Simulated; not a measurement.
Ga2(mu-NH2)2(Me)4 (C4H16Ga2N2), SMILES [Ga]([CH3])([NH2])[CH3].[CH3][Ga]([CH3])[NH2] (of the two monomers; the molecule is their bridged dimer), neutral, multiplicity 1. Atoms are numbered in the order given.

```xyz
24

Ga     1.4752     0.0000     0.0006
Ga    -1.4752     0.0000     0.0006
N      0.0000    -1.3893     0.0041
H      0.0000    -2.0006    -0.8115
H      0.0000    -1.9965     0.8229
C      2.3624     0.0000     1.7668
H      3.0031     0.8869     1.8956
H      1.6238     0.0000     2.5850
H      3.0031    -0.8869     1.8956
C      2.3514     0.0000    -1.7710
H      2.9913     0.8869    -1.9039
H      2.9913    -0.8869    -1.9039
H      1.6076     0.0000    -2.5845
N      0.0000     1.3893     0.0041
H      0.0000     2.0006    -0.8115
H      0.0000     1.9965     0.8229
C     -2.3624     0.0000     1.7668
H     -3.0031     0.8869     1.8956
H     -3.0031    -0.8869     1.8956
H     -1.6238     0.0000     2.5850
C     -2.3514     0.0000    -1.7710
H     -2.9913     0.8869    -1.9039
H     -1.6076     0.0000    -2.5845
H     -2.9913    -0.8869    -1.9039
```
Charge 0, spin multiplicity 1.

Geometry: PBE0-D3(BJ)/def2-SVP. The isomer is the one that the SMILES or the coordinates give; other isomers of the formula were not compared. One conformer was computed; it need not be the lowest.

Two levels are set side by side: PBE-D3(BJ)/def2-SVP and PBE0-D3(BJ)/def2-SVP. Each level has its own optimised geometry; the coordinates shown are those of the second. Differences are taken from unrounded values.

| quantity | PBE0-D3(BJ) | PBE-D3(BJ) | PBE-D3(BJ) minus PBE0-D3(BJ) |
|---|---|---|---|
| mean bond length (Å) | 1.388 | 1.398 | 0.011 |
| bond Ga1–N3 (Å) | 2.026 | 2.046 | 0.019 |
| bond Ga1–C6 (Å) | 1.976 | 1.988 | 0.012 |
| bond Ga1–C10 (Å) | 1.976 | 1.988 | 0.012 |
| bond Ga1–N14 (Å) | 2.026 | 2.046 | 0.019 |
| bond Ga2–N3 (Å) | 2.026 | 2.046 | 0.019 |
| bond Ga2–N14 (Å) | 2.026 | 2.046 | 0.019 |
| bond Ga2–C17 (Å) | 1.976 | 1.988 | 0.012 |
| bond Ga2–C21 (Å) | 1.976 | 1.988 | 0.012 |
| bond N3–H4 (Å) | 1.019 | 1.028 | 0.009 |
| bond N3–H5 (Å) | 1.019 | 1.028 | 0.009 |
| bond C6–H7 (Å) | 1.102 | 1.109 | 0.008 |
| bond C6–H8 (Å) | 1.102 | 1.110 | 0.008 |
| bond C6–H9 (Å) | 1.102 | 1.109 | 0.008 |
| bond C10–H11 (Å) | 1.102 | 1.109 | 0.008 |
| bond C10–H12 (Å) | 1.102 | 1.109 | 0.008 |
| bond C10–H13 (Å) | 1.102 | 1.110 | 0.008 |

GGA bonds tend to be longer and softer than those of functionals with exact exchange. Differences between two approximate levels are no errors against the true value.
